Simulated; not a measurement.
Computed order of ionisation of oganesson. At each step one electron was removed from each of the four highest sub-shells of the ion before, moves of one valence electron (up to charge 6) and the configuration listed by NIST were tried, and the lowest configuration was kept. Code: a radial shooting solver on a logarithmic mesh with Libxc functionals. Model: Dirac Kohn-Sham, BLYP, spin-unpolarised, spherical densities, finite nucleus; Fermi nuclear charge, rms radius of each element as measured or else 0.836 A^(1/3) + 0.57 fm. Sub-shells are occupied by j as written (lower j first in brackets).

| species | lowest configuration found | margin to the next tried (eV) | IE (eV) |
|---|---|---|---|
| Og28+ | [Hg] 5f(5/2: 6, 7/2: 4) | 11.879 | 807.75 |
| Og29+ | [Hg] 5f(5/2: 6, 7/2: 3) | 12.140 | 847.00 |
| Og30+ | [Hg] 5f(5/2: 6, 7/2: 2) | 12.403 | 886.77 |
| Og31+ | [Hg] 5f(5/2: 6, 7/2: 1) | 12.670 | 927.06 |
| Og32+ | [Hg] 5f(5/2: 6, 7/2: 0) | 12.939 | 978.31 |
| Og33+ | [Xe] 4f14 5d10 5f(5/2: 6, 7/2: 0) 6s1 | 2.762 | 1010.5 |
| Og34+ | [Xe] 4f14 5d10 5f(5/2: 6, 7/2: 0) | 6.443 | 1053.1 |
| Og35+ | [Xe] 4f14 5d10 5f(5/2: 5, 7/2: 0) | 226.07 | 1095.8 |
| Og36+ | [Xe] 4f14 5d10 5f(5/2: 4, 7/2: 0) | 226.65 | 1138.9 |
| Og37+ | [Xe] 4f14 5d10 5f(5/2: 3, 7/2: 0) | 227.20 | 1182.5 |
| Og38+ | [Xe] 4f14 5d10 5f(5/2: 2, 7/2: 0) | 227.70 | 1226.6 |
| Og39+ | [Xe] 4f14 5d10 5f(5/2: 1, 7/2: 0) | 228.15 | 1271.2 |

Spin polarisation and multiplet splitting are left out, so open shells lie too high by an amount that depends on their filling.

Timing: 13 timed runs behind this took 0.1 to 0.17 s of wall time each (median 0.13 s), on one thread (processor not recorded).
